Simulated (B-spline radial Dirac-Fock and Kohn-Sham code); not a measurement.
## Subshell photoionisation cross sections of Lr⁷⁺ against photon energy

System: Lr⁷⁺, [Rn] 5f10.

Model: the independent-particle Dirac-Slater model, thresholds from Dirac-Fock. Program: a radial B-spline solver. Values are in kb per electron; a dash marks an energy below the computed threshold. Values for outer subshells far above threshold carry numerical ripple of a few per cent.

| hν (eV) | 2p1/2 | 2p3/2 | 4f7/2 | 5p3/2 | 5d5/2 |
| --- | --- | --- | --- | --- | --- |
| 318 | – | – | – | – | 32.3 |
| 1000 | – | – | 202 | 19.2 | 20.2 |
| 1030 | – | – | 191 | 18.5 | 19.6 |
| 4000 | – | – | 4.60 | 2.15 | 1.96 |
| 5414.7 | – | – | 1.62 | 1.23 | 0.981 |
| 8047.8 | – | – | 0.381 | 0.566 | 0.360 |
| 8490 | – | – | 0.311 | 0.506 | 0.312 |
| 11500 | – | – | 0.0955 | 0.262 | 0.133 |
| 17479.3 | – | – | 0.0173 | 0.102 | 0.0381 |
| 37900 | 1.81 | 0.989 | 0.000614 | 0.0145 | 0.00293 |
| 150000 | 0.0488 | 0.0152 | 1.32e-06 | 0.000288 | 1.98e-05 |

At 150000 eV the multipoles beyond E1 give 36.0 % of 2p1/2, 44.3 % of 2p3/2, 79.9 % of 4f7/2, 42.1 % of 5p3/2, 65.3 % of 5d5/2.
